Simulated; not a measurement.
Tc3+, 40 electrons, occupied as [Ar] 3d10 4s2 4p5.5 4d4 5s0.5 (fractional occupations, a model configuration).

Calculated with a radial shooting solver on a logarithmic mesh with Libxc functionals: scalar-relativistic Kohn-Sham, r2SCAN, spin-unpolarised, spherical densities, finite nucleus; meta-GGA in the generalised Kohn-Sham scheme; Fermi nuclear charge, rms radius 4.4112 fm.

Energy parts (eV):
total: -116554.696
kinetic: 120357.205
electron-nucleus: -279523.713
Hartree: 46082.634
exchange-correlation: -3470.821

Orbitals (lengths in bohr, moments of r in powers of bohr):
[
 {"orbital": "1s", "occ.": "2", "eigenvalue (eV)": "-20949.07", "<r^2>": "0.001587"},
 {"orbital": "2s", "occ.": "2", "eigenvalue (eV)": "-3031.860", "<r^2>": "0.02635"},
 {"orbital": "2p", "occ.": "6", "eigenvalue (eV)": "-2714.630", "<r^2>": "0.02077"},
 {"orbital": "3s", "occ.": "2", "eigenvalue (eV)": "-562.6546", "<r^2>": "0.1965"},
 {"orbital": "3p", "occ.": "6", "eigenvalue (eV)": "-457.5131", "<r^2>": "0.2008"},
 {"orbital": "3d", "occ.": "10", "eigenvalue (eV)": "-287.8810", "<r^2>": "0.1907"},
 {"orbital": "4s", "occ.": "2", "eigenvalue (eV)": "-108.9433", "<r^2>": "1.245"},
 {"orbital": "4p", "occ.": "5.5", "eigenvalue (eV)": "-79.6598", "<r^2>": "1.509"},
 {"orbital": "4d", "occ.": "4", "eigenvalue (eV)": "-37.4565", "<r^2>": "2.569"},
 {"orbital": "5s", "occ.": "0.5", "eigenvalue (eV)": "-28.2070", "<r^2>": "7.483"},
 {"orbital": "5p", "occ.": "0", "eigenvalue (eV)": "-21.5614", "<r^2>": "10.08"}
]

The highest occupied level is 5s at -28.207 eV. The density falls to 0.001 e/bohr^3 at r = 3.55 bohr. The electron density at the nucleus is 1.022e+05 e/bohr^3 (large components only).

Time and hardware: the run behind this took 0.14 s of wall time on one thread (processor not recorded).
